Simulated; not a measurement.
C2H4S, SMILES `[CH2]S[CH2]` (charge 0, multiplicity 3).

Z-matrix (Å, degrees):
```
S
C 1 1.7339
H 2 1.0801 1 116.48
H 2 1.0813 3 120.20 1 157.90
C 1 1.7339 2 100.60 3 -170.80
H 5 1.0801 1 116.48 2 -170.85
H 5 1.0813 6 120.20 1 157.89
```
Charge 0, spin multiplicity 3.

**Question.** Give the CASSCF energy and the corrected energy for the program with frozen-core SC-NEVPT2@CASSCF(2e,2o)/cc-pVTZ // B3LYP-D3(BJ)/def2-TZVP.

**Answer.** 
```json
{
  "CASSCF energy": "-475.5346 Ha",
  "corrected_energy": "-476.0122 Ha"
}
```
